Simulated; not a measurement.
Valence configurations of Pa IV (all share [Rn]). Method: Dirac Kohn-Sham, PBE, spin-unpolarised, spherical densities, finite nucleus; open shells fill j = l - 1/2 first; Fermi nuclear charge, rms radius 5.6995 fm; computed with a radial shooting solver on a logarithmic mesh with Libxc functionals. Energies are relative to 5f2; eigenvalues in eV.

valence,E (eV),e(5f5/2),e(6d3/2),e(7p1/2),e(7s1/2)
5f2,0.000,-24.398,-,-,-
5f1 7s1,4.689,-29.628,-,-,-23.174
5f1 7p1,9.324,-30.422,-,-18.998,-
5f1 6d1,3.056,-27.712,-23.671,-,-
6d1 7s1,10.428,-,-26.413,-,-23.961
5f1.5 6d0.5,1.287,-26.022,-22.977,-,-
7s2,13.049,-,-,-,-24.966
6d1 7p1,15.262,-,-27.006,-19.567,-

NIST lists [Rn] 5f2 as the ground configuration; this level of theory agrees among the configurations tried. The energies are those of spherical spin-averaged densities, not of single terms.

Timing: 8 timed runs behind this needed 0.18 to 0.22 s of wall time each (median 0.21 s), on one thread (processor not recorded).
